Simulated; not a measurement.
Species: Hs5+. Configuration: [Hg] 5f14 6p5 6d4 (not the ground configuration).

Calculated with a radial shooting solver on a logarithmic mesh with Libxc functionals: scalar-relativistic Kohn-Sham, r2SCAN, spin-polarised, spherical densities, finite nucleus; open shells are filled with parallel spins first (spin-orbit coupling, left out, can overturn this in heavy ions); meta-GGA in the generalised Kohn-Sham scheme; Fermi nuclear charge, rms radius 5.97 fm (estimated from 0.836 A^(1/3) + 0.57 fm).

Energy parts (eV):
| part | energy |
|---|---|
| total | -1157126.83 |
| kinetic | 1486306.86 |
| electron-nucleus | -3037217.70 |
| Hartree | 411041.22 |
| exchange-correlation | -17257.22 |

Orbitals (lengths in bohr, moments of r in powers of bohr; <r^-3> diverges for s and p1/2):
orbital  occ.  eigenvalue (eV)   <1/r>  <r^-3>
1s up       1        -174362.8   170.6       -
1s down     1        -174362.7   170.6       -
2s up       1        -34956.97   40.33       -
2s down     1        -34956.70   40.33       -
2p up       3        -26944.41   29.85   97510
2p down     3        -26944.13   29.85   97510
3s up       1        -9330.569   14.52       -
3s down     1        -9330.508   14.51       -
3p up       3        -7175.318   11.66   25300
3p down     3        -7175.248   11.66   25300
3d up       5        -5758.783   10.55    2336
3d down     5        -5758.607   10.55    2336
4s up       1        -2657.183   6.351       -
4s down     1        -2656.952   6.350       -
4p up       3        -1957.174   5.278    7230
4p down     3        -1957.001   5.277    7229
4d up       5        -1415.100   4.731   626.9
4d down     5        -1414.872   4.731   626.9
4f up       7        -897.1422   4.375   146.3
4f down     7        -896.9057   4.376   146.3
5s up       1        -705.2703   2.971       -
5s down     1        -704.5433   2.971       -
5p up       3        -476.8055   2.470    1972
5p down     3        -476.2569   2.468    1968
5d up       5        -282.8821   2.102   149.4
5d down     5        -282.3888   2.103   149.3
5f up       7        -104.2522   1.634   23.54
5f down     7        -103.1347   1.648   23.93
6s up       1        -166.9145   1.319       -
6s down     1        -164.2375   1.339       -
6p up       3        -108.1218   1.030   367.2
6p down     2        -103.4729   1.050   387.1
6d up       4         -59.9450  0.7640   19.44
6d down     0         -54.4429  0.7635   19.61

The highest occupied level is 6d up at -59.945 eV. Summed over all electrons, <r^2> = 44.03 bohr^2, which gives a Langevin (diamagnetic) susceptibility term of -34.9 x 10^-6 cm^3/mol.

Time and hardware: the run behind this took 0.41 s (wall time) on one thread (processor not recorded).
